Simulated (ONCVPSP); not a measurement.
**Pseudopotential generation for Kr (Z = 36): ONCV, PW91, non-relativistic.**

| Quantity | Value |
| --- | --- |
| Element | krypton (Kr) |
| Generator | ONCVPSP 4.0.1 |
| Type | optimised norm-conserving Vanderbilt (ONCV) |
| Functional | PW91 |
| Relativity | non-relativistic |
| Frozen core | [Ar] 3d10 |
| Valence charge | 8 |
| Reference configuration | 4s2 4p4 (charge +2) |
| Partial waves | 4s: rc 1.10 bohr, ncon 4, nbas 7, qcut 6.5 1/bohr, 2 projectors, debl 1.9 Ha; 4p: rc 1.20 bohr, ncon 4, nbas 8, qcut 5.6 1/bohr, 3 projectors, debl 3.1 Ha |
| Local potential | polynomial inside 0.90 bohr (lpopt 3, dvloc0 6 Ha) |
| Core correction | none |

Problem. Is a potential produced?

Solution. No. ONCVPSP 4.0.1 stopped with "optimize: ERROR ps0norm > uunorm, code will stop": the continuity conditions at rc already need more norm inside rc than the all-electron wave has, so norm conservation cannot be met. It happened in the s channel.

The ONCVPSP run behind this lasted 0.22 s of wall time on one thread (processor not recorded).
